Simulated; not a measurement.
Reactions of C$_{3}$H$_{6}$Cl$_{2}$, SMILES `CC(Cl)CCl`.

Gas-phase electronic energies from the program, PBE0-D4/def2-TZVP geometries. CCSD(T)/CBS is the MP2 limit (def2-TZVPP, def2-QZVPP) plus CCSD(T) − MP2 in def2-TZVPP, frozen cores. This one scheme is used for every species. DFT in def2-TZVPP. B3LYP here is the variant with VWN-RPA as its local correlation; programs differ in this. Triplets are unrestricted, without spin–orbit coupling. For Ge outer-core shells are correlated without core-valence functions, which leaves a few kJ/mol of doubt a bond. Scalar relativity is left out up to krypton. Each species was taken in one conformer, which may not be the lowest. Close contacts that the SMILES don't draw, and that count in the energies: Cl···Al 2.57 Å in `O[Si](F)([AlH2])CCl`.

```csv
reaction,CCSD(T)/CBS(def2) (kcal/mol)
`CC(Cl)CCl` + H–F → `CC(F)CCl` + HCl,5.4
`CC(Cl)CCl` + `O[SiH](F)[AlH2]` → `O[Si](F)([AlH2])CCl` + `CCCl`,?
`CC(Cl)CCl` + H₂ → `CCCCl` + HCl,-16.4
`CC(Cl)CCl` + `[AlH2][NH][AlH2]` → `C[N]([AlH2])[AlH2]` + `ClCCCl`,17.1
`CC(Cl)CCl` + `[OH][GeH2][F]` → `[OH][GeH]([F])[CH2]Cl` + `CCCl`,-2.7
`CC(Cl)CCl` + `CCl` → `CC(Cl)CCCl` + HCl,-6.9
`CC(Cl)CCl` + H₂ → `CC(C)Cl` + HCl,?
`CC(Cl)CCl` + HCl → `ClCC(Cl)Cl` + CH₄,?
`CC(Cl)CCl` → `ClCCCl` + `[CH2]` (triplet),107.5
`CC(Cl)CCl` + H₂ → `ClCCCl` + CH₄,-12.8
```

(1) Fill in the missing values. (Best estimate.)

Largest T1 diagnostic: 0.012, for `C[N]([AlH2])[AlH2]`.

Results:

(1) Computed: `CC(Cl)CCl` + `O[SiH](F)[AlH2]` → `O[Si](F)([AlH2])CCl` + `CCCl`: -11.0 kcal/mol; `CC(Cl)CCl` + H₂ → `CC(C)Cl` + HCl: -19.2 kcal/mol; `CC(Cl)CCl` + HCl → `ClCC(Cl)Cl` + CH₄: +9.3 kcal/mol.

Wall times of runs on species here (2 to 14 atoms): PBE0-D4/def2-TZVPP single point (20 runs), 0.05 to 6 s each on 2 to 4 threads, plus one NVIDIA H100 GPU for one of the runs; PBE0-D4/def2-TZVP vibrational analysis (17 runs), 0.15 s to 4.8 min each on 2 to 4 threads, plus one NVIDIA H100 GPU for one of the runs. They ran on various AMD EPYC, Arm Neoverse and Intel Xeon processors (where recorded). Some hosts and some GPUs were shared with other jobs. The program was a development build.
